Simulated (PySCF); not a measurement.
How the electrostatic solvation energy scales with the dielectric constant

System: Cl2In, charge +1, singlet, geometry from GFN2-xTB (such geometries of metal compounds can be far from the true shape) (core potentials on In). Level: HF/def2-SVP (PySCF). Sums are taken with unrounded values, so a last digit can differ.

IEF-PCM at a fixed geometry gives E(solvent) - E(gas) = -75.97 kcal/mol in 2-propanol (ε = 19.264). Other solvents: toluene (ε = 2.3741), n-hexane (ε = 1.8819).

Estimate the other solvents by scaling with f(ε) = 1 - 1/ε (Born, for a charge).

f = 0.9481 for 2-propanol; each estimate is -75.97 × f(ε)/0.9481.
| solvent | f(ε) | estimate (kcal/mol) | IEF-PCM run (kcal/mol) |
|---|---|---|---|
| toluene | 0.5788 | -46.38 | -43.76 |
| n-hexane | 0.4686 | -37.55 | -34.94 |
A sphere with this energy has the Born radius q²f/(2|ΔE|) = 2.07 Å. Cavity and dispersion terms are in neither column.
